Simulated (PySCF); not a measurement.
Job file and geometry (Å, from GFN2-xTB) of an NMR shielding run on SMILES C=[C](CC)[Ge@@H]([SiH3])[GeH3], C₄H₁₄Ge₂Si, GIAO PBE0/pcSseg-1 NMR shielding, non-relativistic, gas phase in PySCF 2.14.0, density-fitted response routines; density fitting, a coarse starting grid and PySCF grid level 2 are the driver's defaults:

```
$ OMP_NUM_THREADS=1 python probes_run.py task.json out

{"job": {"kind": "nmr", "xc": "PBE0", "basis": "pcSseg-1"}, "charge": 0, "multiplicity": 1}
C     -2.201308    -1.202877    -0.657290
C     -1.147506    -0.677597    -0.053030
C     -1.221590    -0.115002     1.334266
C     -0.876562     1.370787     1.347751
Ge     0.609802    -0.588973    -0.953664
Si     1.041180     1.439014    -2.079815
Ge     2.237814    -1.265059     0.682868
H     -2.133319    -1.603942    -1.656827
H     -3.172659    -1.260350    -0.186103
H     -0.503978    -0.650155     1.968889
H     -2.220475    -0.267065     1.752402
H     -1.549962     1.920562     0.692511
H      0.147184     1.530259     1.004846
H     -0.965598     1.774460     2.353991
H      0.546001    -1.734914    -1.962125
H      1.585371     1.179912    -3.412459
H      2.009810     2.242154    -1.329387
H     -0.192147     2.214154    -2.214820
H      1.900062    -2.515862     1.447278
H      3.620206    -1.526263     0.153153
H      2.478751    -0.246299     1.767097
```

Q: Write the output of this run.

A: 
```
coarse grid: 76576 points
cycle   1  E = -4602.9032315499  dE = -9.706e-01  |g| = 1.210e+00  |ddm| = 4.231e+00
cycle   2  E = -4602.8622569453  dE =  4.097e-02  |g| = 1.200e+00  |ddm| = 1.225e+00
cycle   3  E = -4603.0055923144  dE = -1.433e-01  |g| = 1.270e-01  |ddm| = 8.439e-01
cycle   4  E = -4603.0082922910  dE = -2.700e-03  |g| = 4.258e-02  |ddm| = 1.628e-01
cycle   5  E = -4603.0087469107  dE = -4.546e-04  |g| = 1.089e-02  |ddm| = 4.722e-02
cycle   6  E = -4603.0087735526  dE = -2.664e-05  |g| = 3.833e-03  |ddm| = 1.395e-02
cycle   7  E = -4603.0087772768  dE = -3.724e-06  |g| = 1.003e-03  |ddm| = 4.270e-03
final grid: 158048 points
cycle   8  E = -4603.0086454975  dE =  4.328e-08  |g| = 1.366e-03  |ddm| = 4.192e-03
cycle   9  E = -4603.0086448760  dE =  6.215e-07  |g| = 2.112e-03  |ddm| = 2.934e-03
cycle  10  E = -4603.0086459137  dE = -1.038e-06  |g| = 2.760e-04  |ddm| = 1.820e-03
cycle  11  E = -4603.0086459334  dE = -1.967e-08  |g| = 2.947e-05  |ddm| = 2.888e-04
cycle  12  E = -4603.0086459335  dE = -1.282e-10  |g| = 3.760e-06  |ddm| = 2.995e-05
converged SCF energy = -4603.0086459335

GIAO shielding tensors (ppm)
atom      isotropic    diamagn.    paramagn.     s11        s22        s33       span
  0 C       56.494     253.059    -196.564    -52.384     81.808    140.059    192.442
  1 C       25.009     265.515    -240.506    -85.016      9.795    150.248    235.264
  2 C      146.833     247.330    -100.498    133.419    137.508    169.571     36.152
  3 C      168.314     250.187     -81.873    160.134    163.637    181.170     21.036
  4 Ge    1584.748    2758.326   -1173.578   1478.365   1559.528   1716.351    237.986
  5 Si     450.999     880.355    -429.356    434.647    444.868    473.481     38.833
  6 Ge    1679.045    2755.309   -1076.264   1627.178   1670.420   1739.537    112.359
  7 H       26.170      32.428      -6.257     22.483     23.430     32.598     10.115
  8 H       25.648      31.368      -5.719     21.967     24.497     30.480      8.513
  9 H       29.340      32.066      -2.727     24.832     30.548     32.639      7.807
 10 H       29.395      31.952      -2.557     24.987     27.905     35.293     10.306
 11 H       30.929      31.496      -0.567     27.557     28.679     36.551      8.994
 12 H       30.684      33.160      -2.476     26.080     31.573     34.398      8.319
 13 H       30.416      29.666       0.749     26.140     26.835     38.272     12.132
 14 H       27.487      31.475      -3.988     21.299     22.160     39.001     17.701
 15 H       27.927      28.692      -0.764     23.699     25.285     34.797     11.098
 16 H       28.003      28.741      -0.738     23.949     26.602     33.459      9.510
 17 H       28.038      29.017      -0.979     23.845     26.618     33.652      9.807
 18 H       28.327      29.241      -0.914     21.234     22.871     40.876     19.642
 19 H       28.477      28.885      -0.408     21.413     22.556     41.461     20.048
 20 H       28.398      29.417      -1.019     21.334     23.992     39.869     18.535
```

Relativistic effects, spin–orbit coupling among them, are left out; they matter for Ge and for the light atoms bonded to it.

Size and cost of the density-fitted run: 244 basis functions, 90 s wall time on 1 thread of an Arm Neoverse V1, shared host; peak memory 1.2 GiB.
